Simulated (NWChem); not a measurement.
```
               SMILES  formula  geometry optimised at
-  ------------------  -------  ---------------------
A          [SeH][CdH]   CdH2Se          PBE0/def2-SVP
B  [SiH3][SnH2][SiH3]  SnSi2H8          PBE0/def2-SVP
C  C[O][Sb]([OH])[OH]  CH5O3Sb          PBE0/def2-SVP
D           [Te](OC)F  CH3FOTe          PBE0/def2-SVP
```

Question: Rank by lowest singlet excitation energy, lowest first, as NWChem gives it at PBE/def2-SVP, full TDDFT; def2 core potentials past Kr. Flexible species stand in one conformer each, which need not be the lowest.

Answer: D (2.53 eV), A (4.06 eV), C (4.98 eV), B (6.23 eV)
